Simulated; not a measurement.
Q: Species: Ra II. Configuration: [Rn] 7s1. Calculated with a radial shooting solver on a logarithmic mesh with Libxc functionals: Dirac Kohn-Sham, PBE, spin-unpolarised, spherical densities, finite nucleus; Fermi nuclear charge, rms radius 5.7211 fm.

Spin-orbit splittings of the eigenvalues, e(l+1/2) - e(l-1/2), with zeta = 2 splitting/(2l+1) and mean radii in bohr:

| shell | occ. | splitting (eV) | zeta (eV) | <r> j=l-1/2 | <r> j=l+1/2 |
|---|---|---|---|---|---|
| 2p | 6 | 3075 | 2050 | 0.04921 | 0.05890 |
| 3p | 6 | 699.9 | 466.6 | 0.1480 | 0.1655 |
| 3d | 10 | 145.2 | 58.07 | 0.1431 | 0.1484 |
| 4p | 6 | 178.2 | 118.8 | 0.3430 | 0.3786 |
| 4d | 10 | 33.10 | 13.24 | 0.3779 | 0.3888 |
| 4f | 14 | 8.230 | 2.351 | 0.3850 | 0.3907 |
| 5p | 6 | ? | ? | 0.7682 | 0.8494 |
| 5d | 10 | 5.548 | 2.219 | 0.9791 | 1.010 |
| 6p | 6 | 5.670 | 3.780 | 1.910 | 2.159 |

Estimate the 5p splitting.

A: 39.06 eV (zeta = 26.04 eV).

The run behind this took 0.14 s of wall time on one thread (processor not recorded).
